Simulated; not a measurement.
Reactions of C$_{2}$H$_{7}$FGe, SMILES `C[CH](F)[GeH3]`.

Program: an electronic-structure code. Geometries: PBE0-D4/def2-TZVP. ΔE: electronic, gas phase. CBS: MP2 limit from def2 TZ/QZ plus the TZ coupled-cluster correction, frozen cores. This one scheme is used for every species. Functionals use def2-TZVPP. B3LYP here is the variant with VWN-RPA as its local correlation; programs differ in this. For Br, Ge outer-core shells are correlated without core-valence functions, which leaves a few kJ/mol of doubt a bond. Scalar relativity is left out up to krypton. One conformer a species, not always the lowest.

```tsv
reaction	r2SCAN-D4 (kJ/mol)	B3LYP-D4 (kJ/mol)
`C[CH](F)[GeH3]` + `O[SiH2]S` → `S[SiH2][O][GeH3]` + `CCF`	-68	-73
`C[CH](F)[GeH3]` + CH₃OH → `COC(C)F` + GeH₄	-22	-17
`C[CH](F)[GeH3]` → `[CH3][GeH3]` + `[CH]F`	375	353
`C[CH](F)[GeH3]` + HBr → `F[CH]([GeH3])Br` + CH₄	10	11
`C[CH](F)[GeH3]` + `C=C(N)[SiH3]` → `C=C([SiH3])NC` + `F[CH2][GeH3]`	46	42
`C[CH](F)[GeH3]` + `[SiH3][SiH2]S` → `[SiH3][SiH2][S][GeH3]` + `CCF`	-84	-86
`C[CH](F)[GeH3]` + `CNBF` → `C[N]([GeH3])BF` + `CCF`	-29	-31
`C[CH](F)[GeH3]` + HCl → `C[CH](Cl)[GeH3]` + H–F	-21	-21
```

(1) Give the CCSD(T)/CBS values in the same order. (An estimate is asked.)

Largest T1 diagnostic: 0.018, for `[CH]F`.

Answers

(1) Computed: -69, -11, 354, 16, 47, -83, -33, -36 kJ/mol.

Wall times of runs on species here (2 to 14 atoms): PBE0-D4/def2-TZVPP single point (22 runs), 0.15 to 5.5 s each; PBE0-D4/def2-TZVP vibrational analysis (18 runs), 1.2 s to 2.8 min each. They ran on 2 to 4 threads of various AMD EPYC, Arm Neoverse and Intel Xeon processors (where recorded). Some hosts were shared, and the program was a development build.
